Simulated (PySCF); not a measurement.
Al(Me)(PH2)2 (CH₇AlP₂), SMILES [CH3][Al]([PH2])[PH2].

Coordinates come from a ωB97X-D3(BJ)/def2-SVP optimisation. The values are those of a single conformer.

Two levels are set side by side: PBE/def2-TZVP (PySCF) and ωB97X/def2-TZVP (PySCF). Same geometry, gas phase. Differences are taken from unrounded values.

```csv
quantity,ωB97X
orbital gap (eV),9.74
highest occupied level (eV),-9.04
lowest empty level (eV),0.70
dipole moment (D),1.74
mean polarisability (bohr³),94.0
```

What does PBE give, and how far is it from ωB97X? (The exact figures need the calculation; the answer reports its results.)


| quantity | PBE | PBE minus ωB97X |
|---|---|---|
| orbital gap (eV) | 3.89 | -5.85 |
| highest occupied level (eV) | -5.78 | 3.25 |
| lowest empty level (eV) | -1.89 | -2.60 |
| dipole moment (D) | 1.55 | -0.19 |
| mean polarisability (bohr³) | 99.5 | 5.5 |

Without exact exchange PBE keeps part of each electron's self-repulsion, which lifts occupied levels and narrows the gap. Loosely held outer electrons make PBE densities more polarisable. Differences between two approximate levels are no errors against the true value.

Rough cost on one machine, each run with all the roots and properties that it gave: ωB97X against PBE within a factor of 2.
